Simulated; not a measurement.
Isoelectronic series with 45 electrons, each ion in its NIST ground configuration. All-electron calculation, Dirac Kohn-Sham, LDA (Slater exchange, Perdew-Wang correlation), spin-unpolarised, spherical densities, finite nucleus; open shells fill j = l - 1/2 first; Fermi nuclear charge, rms radius of each element as measured or else 0.836 A^(1/3) + 0.57 fm. Program: a radial shooting solver on a logarithmic mesh with Libxc functionals. Total energies (hartree) and mean radii <r> (bohr) (* marks an orbital that is empty in some or all of the ions):

ion    configuration  E (hartree)  5s1/2*   4d5/2
Rh      [Kr] 4d8 5s1  -4780.33714   3.255   1.609
I8+         [Kr] 4d9  -7095.84833   1.582  0.8792
Pm16+       [Kr] 4d9   -9935.7629   1.116  0.6369
Tm24+       [Kr] 4d9  -13328.2568  0.8698  0.5049
Ir32+       [Kr] 4d9  -17312.9807  0.7122  0.4197
At40+       [Kr] 4d9  -21943.7662  0.6007  0.3595
Np48+       [Kr] 4d9  -27294.2287  0.5166  0.3145
Md56+       [Kr] 4d9  -33468.8878  0.4501  0.2795
Mt64+       [Kr] 4d9  -40620.1670  0.3955  0.2515

Timing: 9 timed runs behind this needed 0.14 to 0.16 s of wall time each (median 0.15 s), on one thread (processor not recorded).
